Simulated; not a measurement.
Ionisation ladder of neptunium, from Np22+ to Np43+. Each ion is in the ground configuration listed by NIST, and IE = E(next ion) - E(this ion). All-electron calculation, Dirac Kohn-Sham, PBE, spin-unpolarised, spherical densities, point nucleus; open shells are shared between the two j in proportion to 2j + 1. Program: a radial shooting solver on a logarithmic mesh with Libxc functionals.

species           configuration  E (hartree)  IE, Delta-SCF (eV)  -e(HOMO) (eV)   HOMO  <r> HOMO (bohr)  IE, NIST (eV)    kind  error (eV)
Np22+             [Xe] 4f14 5d3  -28704.4695              559.76         540.09  5d5/2            0.766            565  theory        -5.2
Np23+             [Xe] 4f14 5d2  -28683.8987              589.82         569.84  5d5/2            0.759            596  theory        -6.2
Np24+             [Xe] 4f14 5d1  -28662.2232              620.23         599.95  5d5/2            0.751            626  theory        -5.8
Np25+                 [Xe] 4f14  -28639.4303              788.20         747.48  5p3/2            0.692            770  theory       +18.2
Np26+    [Kr] 4d10 4f14 5s2 5p5  -28610.4644              822.08         780.76  5p3/2            0.687            810  theory       +12.1
Np27+    [Kr] 4d10 4f14 5s2 5p4  -28580.2536              856.22         814.31  5p3/2            0.682            850  theory        +6.2
Np28+    [Kr] 4d10 4f14 5s2 5p3  -28548.7880              890.61         848.10  5p3/2            0.677            880  theory       +10.6
Np29+    [Kr] 4d10 4f14 5s2 5p2  -28516.0587              925.24         882.14  5p3/2            0.672            980  theory       -54.8
Np30+    [Kr] 4d10 4f14 5s2 5p1  -28482.0566              960.14         916.42  5p3/2            0.667           1020  theory       -59.9
Np31+        [Kr] 4d10 4f14 5s2  -28446.7721              1119.6         1100.6  5s1/2            0.599           1130  theory       -10.4
Np32+        [Kr] 4d10 4f14 5s1  -28405.6263              1157.8         1138.7  5s1/2            0.596           1170  theory       -12.2
Np33+            [Kr] 4d10 4f14  -28363.0772              1367.0         1329.1  4f7/2            0.334           1280  theory       +87.0
Np34+            [Kr] 4d10 4f13  -28312.8422              1432.3         1393.7  4f7/2            0.330           1360  theory       +72.3
Np35+            [Kr] 4d10 4f12  -28260.2077              1498.6         1459.4  4f7/2            0.327           1430  theory       +68.6
Np36+            [Kr] 4d10 4f11  -28205.1335              1566.1         1526.2  4f7/2            0.323           1510  theory       +56.1
Np37+            [Kr] 4d10 4f10  -28147.5795              1634.7         1594.1  4f7/2            0.320           1590  theory       +44.7
Np38+             [Kr] 4d10 4f9  -28087.5062              1704.3         1663.1  4f7/2            0.317           1670  theory       +34.3
Np39+             [Kr] 4d10 4f8  -28024.8745              1775.0         1733.1  4f7/2            0.314           1740  theory       +35.0
Np40+             [Kr] 4d10 4f7  -27959.6456              1846.7         1804.1  4f7/2            0.310           1820  theory       +26.7
Np41+             [Kr] 4d10 4f6  -27891.7810              1919.4         1876.2  4f7/2            0.307           1910  theory        +9.4
Np42+             [Kr] 4d10 4f5  -27821.2426              1993.2         1949.3  4f7/2            0.305           1990  theory        +3.2
Np43+             [Kr] 4d10 4f4  -27747.9928              2068.0         2023.4  4f7/2            0.302           2070  theory        -2.0

Reference values: NIST Atomic Spectra Database (exp. = measured, semi-emp. = semi-empirical, theory = theoretical value adopted there). The ionisation energy per charge of the ion left behind rises most, in proportion, at Np25+ ([Xe] 4f14), from 24.809 to 30.315 eV. Spin polarisation and multiplet splitting are left out, so open shells lie too high by an amount that depends on their filling. Sharing an open shell by 2j + 1 raises it above the true ground level by a part of the spin-orbit splitting, which enters the differences from NIST.

Beside tabulated values, note that spin-unpolarised runs miss the spin-polarisation part of the exchange energy of open shells.

Run times: 23 timed runs behind this took 0.14 to 0.3 s of wall time each (median 0.17 s), on one thread (processor not recorded).
